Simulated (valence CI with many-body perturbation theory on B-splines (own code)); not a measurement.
**Es LXVII: calculated level list**

Method: valence CI with perturbative core correlation (CI+MBPT): five valence electrons over a frozen Dirac-Fock core [Ar] 3d10, radial functions for each j: 11 s, 11 p, 10 d, 8 f, 5 g, 2 h, with the one-electron correlation potential Σ1 (screened to all orders), the two-electron term Σ2, the three-electron term Σ3, Breit, model QED; selected single and double excitations, second order for the rest, scaled by the run's own slope (own B-spline code, finite nucleus).

The last digits are not significant, and no measured levels were compared; by estimate large intervals hold to a few tenths of a per cent, small ones and those within an open d or f shell to about a per cent. Among the levels kept, up to 2100 cm⁻¹ of a level comes from second order outside the variational space, and about a tenth of that is noise between levels of different J, which matters for small intervals.

Levels 136 to 169 of 169, with energies above the lowest level, (4s^2 4p1/2^2 4p3/2) J=3/2. "Leading %" is the weight of the configuration and term that name the level; weights of strongly mixed levels are sums over their largest components and can fall short. In the jj column 3d3/2^4 stands for four electrons in 3d with j = 3/2. Lifetimes count E1, E2, E3, M1 and M2 decay at the calculated energies, and are blank where another channel may lead or the interval is too uncertain; long ones can be off by a factor of two.

```tsv
No.	Configuration	Term	J	E (eV)	Leading %	Lifetime	Second component	Leading jj
136	4s2.4p.4d.4f	4G	7/2	1351.4	24	675 fs	19 % 4s2.4p.4d.4f 4F	4s^2 4p1/2 4d3/2 4f7/2 (91 %)
137	4s.4p3.4d	4P°	5/2	1352.1	25	83.4 fs	22 % 4s.4p3.4d 4D°	4s 4p1/2 4p3/2^2 4d3/2 (96 %)
138	4s2.4p.4d.4f	2F	5/2	1353.0	26	128 fs	17 % 4s2.4p.4d.4f 4F	4s^2 4p1/2 4d3/2 4f7/2 (55 %)
139	4s.4p3.4d	4D°	7/2	1353.5	29	92.3 fs	28 % 4s.4p3.4d 2F°	4s 4p1/2 4p3/2^2 4d3/2 (93 %)
140	4s.4p3.4d	4D°	1/2	1354.3	66	106 fs	8 % 4s.4p3.4d 2S°	4s 4p1/2 4p3/2^2 4d3/2 (92 %)
141	4s.4p3.4d	4P°	3/2	1355.6	32	70.4 fs	24 % 4s.4p3.4d 4S°	4s 4p1/2 4p3/2^2 4d3/2 (96 %)
142	4s2.4p.4d.4f	4I	11/2	1356.0	36	2.48 ps	27 % 4s2.4p.4d.4f 2I	4s^2 4p1/2 4d3/2 4f7/2 (95 %)
143	4s2.4p.4d.4f	2D	3/2	1356.0	39	62.1 fs	25 % 4s2.4p.4d.4f 4F	4s^2 4p1/2 4d3/2 4f5/2 (91 %)
144	4s2.4p.4d.4f	2F	5/2	1357.1	24	110 fs	13 % 4s2.4p.4d.4f 4G	4s^2 4p1/2 4d3/2 4f5/2 (53 %)
145	4s2.4p.4d.4f	4P	3/2	1358.9	29	883 fs	19 % 4s2.4p.4d.4f 4D	4s^2 4p1/2 4d3/2 4f7/2 (95 %)
146	4s.4p3.4d	2D°	3/2	1360.1	27	81.1 fs	23 % 4s.4p3.4d 4D°	4s 4p1/2 4p3/2^2 4d3/2 (97 %)
147	4s.4p3.4d	2F°	5/2	1361.2	29	93.9 fs	17 % 4s.4p3.4d 4F°	4s 4p1/2 4p3/2^2 4d3/2 (97 %)
148	4s.4p3.4d	2G°	7/2	1362.5	62	74.9 fs	10 % 4s.4p3.4d 4D°	4s 4p1/2 4p3/2^2 4d3/2 (97 %)
149	4s.4p3.4d	2F°	5/2	1362.9	32	93.2 fs	23 % 4s.4p3.4d 2D°	4s 4p1/2 4p3/2^2 4d3/2 (97 %)
150	4s.4p3.4d	2P°	1/2	1378.4	46	49.8 fs	31 % 4s.4p3.4d 4D°	4s 4p1/2 4p3/2^2 4d3/2 (96 %)
151	4s2.4p.4d.4f	2F	7/2	1379.8	33	60.5 fs	14 % 4s2.4p.4d.4f 4G	4s^2 4p1/2 4d3/2 4f7/2 (92 %)
152	4s.4p3.4d	2P°	3/2	1379.9	30	62.5 fs	21 % 4s.4p3.4d 4D°	4s 4p1/2 4p3/2^2 4d3/2 (92 %)
153	4s2.4p.4d.4f	2G	9/2	1381.3	29	71.3 fs	20 % 4s2.4p.4d.4f 4H	4s^2 4p1/2 4d3/2 4f7/2 (89 %)
154	4s.4p3.4d	2F°	5/2	1382.7	31	48.2 fs	16 % 4s.4p3.4d 2D°	4s 4p1/2 4p3/2^2 4d3/2 (91 %)
155	4s.4p3.4d	2P°	1/2	1384.9	35	48.9 fs	17 % 4s.4p3.4d 2S°	4s 4p1/2 4p3/2^2 4d3/2 (93 %)
156	4s.4p3.4d	2D°	3/2	1386.1	20	43.4 fs	11 % 4s.4p3.4d 4D°	4s 4p1/2 4p3/2^2 4d3/2 (80 %)
157	4s2.4p.4d.4f	2D	5/2	1386.6	32	59.0 fs	18 % 4s2.4p.4d.4f 4D	4s^2 4p1/2 4d3/2 4f7/2 (93 %)
158	4s.4p3.4d	6D°	9/2	1407.5	47	539 fs	24 % 4s.4p3.4d 4G°	4s 4p1/2 4p3/2^2 4d5/2 (98 %)
159	4s.4p3.4d	4D°	7/2	1410.4	48	424 fs	23 % 4s.4p3.4d 6D°	4s 4p1/2 4p3/2^2 4d5/2 (97 %)
160	4s2.4p.4d.4f	4H	9/2	1423.3	33	503 fs	21 % 4s2.4p.4d.4f 2H	4s^2 4p1/2 4d5/2 4f5/2 (97 %)
161	4s.4p3.4d	4G°	11/2	1424.2	98	642 fs		4s 4p1/2 4p3/2^2 4d5/2 (98 %)
162	4s2.4p.4d.4f	4G	7/2	1424.2	27	461 fs	13 % 4s2.4p.4d.4f 4F	4s^2 4p1/2 4d5/2 4f5/2 (97 %)
163	4s.4p3.4d	4F°	9/2	1425.3	61	515 fs	31 % 4s.4p3.4d 2G°	4s 4p1/2 4p3/2^2 4d5/2 (97 %)
164	4s2.4p.4d.4f	4F	5/2	1425.7	31	451 fs	13 % 4s2.4p.4d.4f 4G	4s^2 4p1/2 4d5/2 4f5/2 (96 %)
165	4s.4p3.4d	4D°	1/2	1427.8	40	319 fs	25 % 4s.4p3.4d 2P°	4s 4p1/2 4p3/2^2 4d5/2 (94 %)
166	4s2.4p.4d.4f	4D	3/2	1429.2	30	441 fs	29 % 4s2.4p.4d.4f 4F	4s^2 4p1/2 4d5/2 4f5/2 (96 %)
167	4s2.4p.4d.4f	4D	1/2	1432.8	73	437 fs	20 % 4s2.4p.4d.4f 2P	4s^2 4p1/2 4d5/2 4f5/2 (98 %)
168	4s2.4p.4d.4f	2I	11/2	1433.3	36	521 fs	18 % 4s2.4p.4d.4f 4I	4s^2 4p1/2 4d5/2 4f5/2 (91 %)
169	4s2.4p.4d.4f	2F	7/2	1433.6	29	458 fs	17 % 4s2.4p.4d.4f 2G	4s^2 4p1/2 4d5/2 4f5/2 (96 %)
```

Where two levels of one J and parity lie close, their mixing, g and order are uncertain.

Time and hardware: the calculation behind this took 7.2 min (wall time) on one thread of Intel Xeon Platinum 8259CL (Skylake/Cascade Lake). The host was shared with other jobs.
